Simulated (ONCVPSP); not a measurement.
hafnium (Hf): ONCV pseudisation with PBE, scalar-relativistic reference atom.

Hf (Z = 72), optimised norm-conserving Vanderbilt (ONCV), made with ONCVPSP 4.0.1 (PBE, scalar-relativistic). Core [Kr] 4d10 4f14 5s2, reference 5p6 5d2 6s2. Waves: 6s: rc 2.30 bohr, ncon 4, nbas 8, qcut 3.1 1/bohr, 2 projectors, debl 3.9 Ha; 5p: rc 1.50 bohr, ncon 4, nbas 8, qcut 5 1/bohr, 3 projectors, debl 2.2 Ha; 5d: rc 3.05 bohr, ncon 4, nbas 8, qcut 4.4 1/bohr, 2 projectors, debl 2.4 Ha. Local part: polynomial inside 1.40 bohr (lpopt 3, dvloc0 2 Ha). Core correction: Teter function, fcfact 5.5, rcfact 1.25.

**Question.** Is a potential produced?

**Answer.** No. ONCVPSP 4.0.1 stopped with "optimize: ERROR ps0norm > uunorm, code will stop": the continuity conditions at rc already need more norm inside rc than the all-electron wave has, so norm conservation cannot be met. It happened in the s channel.

Timing: the ONCVPSP run behind this lasted 0.55 s of wall time on one thread (processor not recorded).
